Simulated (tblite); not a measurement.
Species: C₆H₁₃As.
Numbering: `[CH3:1][C@@H:2]1[CH2:3][CH2:4][As:5]([CH3:6])[CH2:7]1` (hydrogens: H8, H9, H10 on C1; H11 on C2; H12, H13 on C3; H14, H15 on C4; H16, H17, H18 on C6; H19, H20 on C7)

Computed with GFN2-xTB (tblite), gas phase: L-BFGS steps from a force-field or distance-geometry start until the largest atomic force falls under 0.01 eV/Å.

Step 7: E = -594.2249 eV
```
atom  x, y, z in Å  |  force x, y, z in eV/Å
C1     -2.2606    0.3186   -0.8193   -0.125   0.072   0.003
C2     -1.0575   -0.6128   -0.7554   -0.038  -0.175   0.022
C3     -0.5371   -0.7801    0.6703   -0.035  -0.061   0.173
C4      0.0368    0.5593    1.1221   -0.088  -0.255   0.158
As5     1.0737    1.2456   -0.4266   -0.031   0.204  -0.075
C6      2.8150    0.3231   -0.2264    0.261  -0.193   0.007
C7      0.1205   -0.0866   -1.5669    0.007  -0.028  -0.057
H8     -3.0807   -0.0796   -0.2162    0.093   0.082  -0.095
H9     -2.0129    1.3175   -0.4590    0.055  -0.029   0.009
H10    -2.6011    0.4253   -1.8484   -0.042  -0.086   0.016
H11    -1.3837   -1.5904   -1.1409    0.096   0.045   0.006
H12     0.2749   -1.5153    0.6607   -0.086  -0.054  -0.015
H13    -1.3242   -1.1603    1.3367    0.135   0.155  -0.053
H14     0.6100    0.4617    2.0456    0.185  -0.060  -0.073
H15    -0.7760    1.2506    1.3507   -0.003   0.102  -0.039
H16     2.7569   -0.7667   -0.2847   -0.137   0.119   0.042
H17     3.4757    0.6601   -1.0330   -0.122  -0.045   0.038
H18     3.3144    0.5880    0.7091   -0.184   0.036  -0.028
H19    -0.2146    0.3717   -2.4935   -0.126   0.124  -0.166
H20     0.7656   -0.9192   -1.8570    0.185   0.048   0.126
```

Step 8: E = -594.2389 eV
```
atom  x, y, z in Å  |  force x, y, z in eV/Å
C1     -2.2664    0.3163   -0.8216    0.014   0.044  -0.003
C2     -1.0596   -0.6178   -0.7562   -0.003  -0.077   0.061
C3     -0.5343   -0.7835    0.6706   -0.046  -0.055   0.103
C4      0.0442    0.5529    1.1208   -0.117  -0.176   0.147
As5     1.0684    1.2434   -0.4249    0.043   0.337  -0.119
C6      2.8101    0.3212   -0.2273    0.175  -0.113   0.010
C7      0.1181   -0.0831   -1.5645   -0.007  -0.017  -0.105
H8     -3.0883   -0.0734   -0.2167    0.104   0.061  -0.079
H9     -2.0060    1.3133   -0.4662    0.028  -0.009   0.037
H10    -2.6092    0.4284   -1.8496   -0.020  -0.125   0.020
H11    -1.3796   -1.5944   -1.1417    0.066  -0.009  -0.015
H12     0.2710   -1.5277    0.6627   -0.101  -0.007  -0.025
H13    -1.3203   -1.1506    1.3386    0.041   0.079   0.014
H14     0.6226    0.4598    2.0401    0.180  -0.084  -0.034
H15    -0.7632    1.2529    1.3474   -0.016   0.044  -0.010
H16     2.7474   -0.7650   -0.2799   -0.126   0.009   0.030
H17     3.4710    0.6556   -1.0320   -0.080  -0.032   0.003
H18     3.3005    0.5906    0.7092   -0.128   0.045   0.018
H19    -0.2212    0.3684   -2.4937   -0.095   0.117  -0.149
H20     0.7895   -0.8967   -1.8473    0.087  -0.033   0.099
```

Step 9: E = -594.2484 eV
```
atom  x, y, z in Å  |  force x, y, z in eV/Å
C1     -2.2696    0.3152   -0.8234    0.124   0.003  -0.012
C2     -1.0609   -0.6220   -0.7557    0.038   0.026   0.041
C3     -0.5329   -0.7867    0.6721   -0.038  -0.023   0.007
C4      0.0474    0.5459    1.1224   -0.055  -0.024   0.065
As5     1.0655    1.2474   -0.4255    0.063   0.289  -0.095
C6      2.8087    0.3186   -0.2279    0.012   0.000   0.008
C7      0.1161   -0.0809   -1.5650   -0.011   0.024  -0.105
H8     -3.0921   -0.0680   -0.2184    0.080   0.033  -0.038
H9     -2.0005    1.3103   -0.4705    0.013   0.011   0.045
H10    -2.6153    0.4282   -1.8503    0.005  -0.135   0.013
H11    -1.3755   -1.5977   -1.1427    0.038  -0.047  -0.024
H12     0.2665   -1.5368    0.6637   -0.087   0.005  -0.021
H13    -1.3172   -1.1426    1.3408   -0.064   0.000   0.085
H14     0.6351    0.4568    2.0357    0.148  -0.095  -0.014
H15    -0.7544    1.2551    1.3451   -0.018  -0.021   0.030
H16     2.7383   -0.7642   -0.2760   -0.112  -0.077   0.022
H17     3.4666    0.6518   -1.0316   -0.013  -0.025  -0.037
H18     3.2885    0.5933    0.7100   -0.064   0.046   0.058
H19    -0.2275    0.3680   -2.4964   -0.052   0.069  -0.093
H20     0.8079   -0.8812   -1.8386   -0.007  -0.058   0.065
```

**Question.** Estimate the geometry and energy of step 10. (The exact step hangs on the optimiser's Hessian estimate; all steps are aligned on step 9, rigid shifts and turns removed.)

**Answer.** E = -594.2543 eV, largest force 0.160 eV/Å
```
atom  x, y, z in Å  |  force x, y, z in eV/Å
C1     -2.2693    0.3148   -0.8246    0.150  -0.022  -0.015
C2     -1.0608   -0.6243   -0.7550    0.061   0.075  -0.004
C3     -0.5330   -0.7890    0.6733   -0.029   0.017  -0.042
C4      0.0484    0.5414    1.1246    0.029   0.089  -0.019
As5     1.0649    1.2549   -0.4276    0.036   0.149  -0.046
C6      2.8083    0.3169   -0.2280   -0.103   0.066   0.004
C7      0.1149   -0.0792   -1.5673   -0.002   0.065  -0.066
H8     -3.0924   -0.0642   -0.2201    0.056   0.008   0.001
H9     -1.9970    1.3088   -0.4720    0.010   0.023   0.033
H10    -2.6186    0.4253   -1.8504    0.028  -0.124   0.004
H11    -1.3723   -1.6002   -1.1436    0.026  -0.045  -0.020
H12     0.2623   -1.5419    0.6638   -0.062  -0.004  -0.010
H13    -1.3165   -1.1379    1.3435   -0.111  -0.038   0.103
H14     0.6451    0.4532    2.0327    0.104  -0.090  -0.022
H15    -0.7500    1.2562    1.3443   -0.012  -0.062   0.066
H16     2.7308   -0.7650   -0.2732   -0.100  -0.081   0.021
H17     3.4639    0.6492   -1.0321    0.028  -0.031  -0.045
H18     3.2804    0.5957    0.7116   -0.027   0.037   0.062
H19    -0.2322    0.3692   -2.4999   -0.016   0.016  -0.039
H20     0.8182   -0.8735   -1.8322   -0.066  -0.046   0.035
```

The energy changes by -0.0059 eV. The first-order estimate −F·Δx gives -0.0083 eV and the mean of the old and new forces, exact on a quadratic surface, -0.0059 eV. The step makes an angle of 56° with the force vector and moves no atom by more than 0.014 Å.

The cost below is that of the whole relaxation. On one thread, Arm Neoverse V1 (aarch64) (shared host), this took 0.52 s of wall time.
